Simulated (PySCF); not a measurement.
Compounds:
1. `COCC(F)(F)OC`, C4H8F2O2
2. `FC(OCC)(F)OC`, C4H8F2O2
3. `Cc1cc([SiH3])c(C)[pH]1`, C6H11PSi
4. `c1c2c(ccc1)C(B(Cl)Cl)=CC2`, C9H7BCl2
5. SMILES CS[SiH2]C([SiH3])[SiH3], C2H12SSi3
6. `InChI=1S/C5H5Cl3Si/c6-5(7,8)4-1-2-9-3-4/h1-3H,9H2`

Theory: PBE0-D3(BJ)/def2-SVP geometry, PBE0/pcSseg-1 with gauge-including orbitals, in PySCF 2.14.0 with density-fitted response routines (no solvent model, equivalent nuclei averaged, one conformer, non-relativistic Hamiltonian).

Shifts are taken against calculated references (same method and geometry level): TMS for ¹H (31.27 ppm), ¹³C (184.41 ppm). Carbons bonded to boron are broad in practice. Shifts are as computed. Against solution values, carbons near 30 ppm lie about +2 ppm off and those near 130 ppm about +5 ppm; carbons on Cl a further +5 ppm. Of 1313 compounds with measured shifts, 239 miss one by over three times the rms of a fit or turn the order of signals round; such compounds aren't used in these exercises. Carbons bonded to Cl come out too deshielded.

Question: Which show a ¹H signal between 3 and 4.5 ppm from a carbon-bound hydrogen?

Answer: 1 (3.54, 3.42, 3.38: hydrogen on a methyl carbon bonded to O, hydrogen on an sp3 CH2 bonded to O); 2 (3.82, 3.50: hydrogen on an sp3 CH2 bonded to O, hydrogen on a methyl carbon bonded to O); 4 (3.64: hydrogen on an sp3 CH2 on an aromatic ring).

Question: Which show a ¹H signal below 0.7 ppm from a carbon-bound hydrogen?

Answer: 5 (-0.52: hydrogen on an sp3 CH bonded to 3 Si).

Question: Which show a ¹³C signal below 10 ppm?

Answer: 5 (-22.6: sp3 CH bonded to 3 Si).

Question: Which give exactly 5 ¹³C signals?

Answer: 6 (δ 168.6, 158.7, 135.2, 129.0, 118.0).

Timing: 6 timed runs behind this (PBE0/pcSseg-1 NMR shielding; inputs of 14 to 19 atoms) took 18 to 72 s of wall time each (median 31 s), on one thread of various Arm Neoverse processors. The hosts were shared with other jobs, which can slow a run.
